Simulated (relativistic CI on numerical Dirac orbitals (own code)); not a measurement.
Radial parameters of Og⁹²⁺

These numbers are calculated, not measured: Dirac-Coulomb-Breit CI, orbitals from a KLI potential per configuration, a model potential for QED, unscaled Slater integrals (own radial code, finite nucleus).

Slater integrals F^k, G^k are unscaled and averaged over j, outside the closed core [Ne]; ζ comes from projecting the Hamiltonian with its Breit term on Σ l·s of the shell.

- 3s2.3p6.3d8: F^2(3d,3d) = 1.0469e+06, F^4(3d,3d) = 675040, ζ(3d) = 1.9778e+06 cm⁻¹; <r>(3d) = 0.09696, <r^2>(3d) = 0.01092 (bohr units).
- 3s2.3p5.3d9: ζ(3p) = 2.0422e+07, F^2(3p,3d) = 930000, G^1(3p,3d) = 1.0062e+06, G^3(3p,3d) = 660540, ζ(3d) = 1.9711e+06 cm⁻¹; <r>(3p) = 0.1023, <r^2>(3p) = 0.01241, <r>(3d) = 0.097, <r^2>(3d) = 0.01093 (bohr units).
- 3s2.3p4.3d10: F^2(3p,3p) = 899690, ζ(3p) = 2.0429e+07 cm⁻¹; <r>(3p) = 0.1023, <r^2>(3p) = 0.01242 (bohr units).

Question: Give the Racah parameters of the d shell in 3s2.3p6.3d8.

Answer: B = F²/49 − 5F⁴/441 = 13713 cm⁻¹ and C = 35F⁴/441 = 53575 cm⁻¹.

Averages of the first 10 configurations, taken without configuration mixing, which lowers the lowest level and can move excited configurations by several eV; other configurations of the list can lie among them:

```json
{"Configuration": "3s2.3p6.3d8", "Parity": "even", "States": "45", "Average energy above the lowest level (eV)": "503.5"}
{"Configuration": "3s2.3p5.3d9", "Parity": "odd", "States": "60", "Average energy above the lowest level (eV)": "2839.6"}
{"Configuration": "3s2.3p4.3d10", "Parity": "even", "States": "15", "Average energy above the lowest level (eV)": "5191.0"}
{"Configuration": "3s.3p6.3d9", "Parity": "even", "States": "20", "Average energy above the lowest level (eV)": "5846.9"}
{"Configuration": "3s2.3p6.3d7.4s", "Parity": "even", "States": "240", "Average energy above the lowest level (eV)": "5149.4"}
{"Configuration": "3p6.3d10", "Parity": "even", "States": "1", "Average energy above the lowest level (eV)": "11212.8"}
{"Configuration": "3s.3p5.3d10", "Parity": "odd", "States": "12", "Average energy above the lowest level (eV)": "8180.2"}
{"Configuration": "3s2.3p6.3d7.4p", "Parity": "odd", "States": "720", "Average energy above the lowest level (eV)": "6291.8"}
{"Configuration": "3s2.3p6.3d7.4d", "Parity": "even", "States": "1200", "Average energy above the lowest level (eV)": "7189.6"}
{"Configuration": "3s2.3p6.3d6.4s2", "Parity": "even", "States": "210", "Average energy above the lowest level (eV)": "9854.5"}
```

The calculation behind this took 1.4 s of wall time on one thread (processor not recorded).
